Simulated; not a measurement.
`[SiH3][O][SnH3]` + CH₃SH → `C[S][SnH3]` + `O[SiH3]` at 700 K and 1 bar (ligand exchange at the Sn–O bond).

Calculated with an electronic-structure code (gas phase, PBE0-D4/def2-TZVP geometries, no zero-point term in ΔE). CBS: MP2 limit from def2 TZ/QZ plus the TZ coupled-cluster correction, frozen cores. This one scheme is used for every species. def2 core potentials past Kr. For Sn outer-core shells are correlated without core-valence functions, which leaves a few kJ/mol of doubt a bond.

```csv
species,CCSD(T)/CBS energy (Eh),H − E (kJ/mol),S (J/(mol·K))
`[SiH3][O][SnH3]`,-581.91447,201.4,473.9
CH₃SH,-438.22835,160.2,309.0
`C[S][SnH3]`,-653.46026,222.9,440.2
`O[SiH3]`,-366.69042,144.6,321.7
```

H − E and S are ideal-gas, rigid-rotor, harmonic terms from PBE0-D4/def2-TZVP. 1 Eh = 2625.50 kJ/mol, R = 8.31446 J/(mol·K).

**Question.** By hand: ΔE, ΔH, ΔS and ΔG.

**Answer.** ΔE = (-653.46026) + (-366.69042) − (-581.91447) − (-438.22835) = -0.00786 Eh = -20.6 kJ/mol. Δ(H − E) = 222.9 + 144.6 − 201.4 − 160.2 = 5.9, so ΔH = -14.7 kJ/mol. ΔS = 440.2 + 321.7 − 473.9 − 309.0 = -21.0 J/(mol·K). ΔG = -14.7 − 700 × (-21.0)/1000 = 0.0 kJ/mol.

**Question.** By hand: the equilibrium constant, and the temperature at which ΔG would vanish if ΔH and ΔS stayed fixed.

**Answer.** log₁₀ K = −ΔG/(RT ln 10) = 0.0. ΔG = 0 at ΔH/ΔS = 700 K.

TΔS isn't small against ΔH here. The sign of ΔG lies within the doubt. A doubt of 5 kJ/mol in ΔE shifts log₁₀ K by 0.4 here. Modes under 60 cm⁻¹, often nearly free rotors, make the harmonic entropy too high. These are equilibria of isolated gas molecules and say nothing of rates. Largest T1 diagnostic: 0.013 (customary marks: 0.02 for closed shells, 0.045 for open ones).

Wall times of runs on species here (6 to 9 atoms): PBE0-D4/def2-TZVP relaxation (4 runs), 2.7 to 34 s each; PBE0-D4/def2-TZVP vibrational analysis (4 runs), 7.5 s to 2.9 min each. They ran on 2 to 4 threads of Intel Xeon 6975P-C (where recorded). Some hosts were shared with other jobs. The program was a development build.
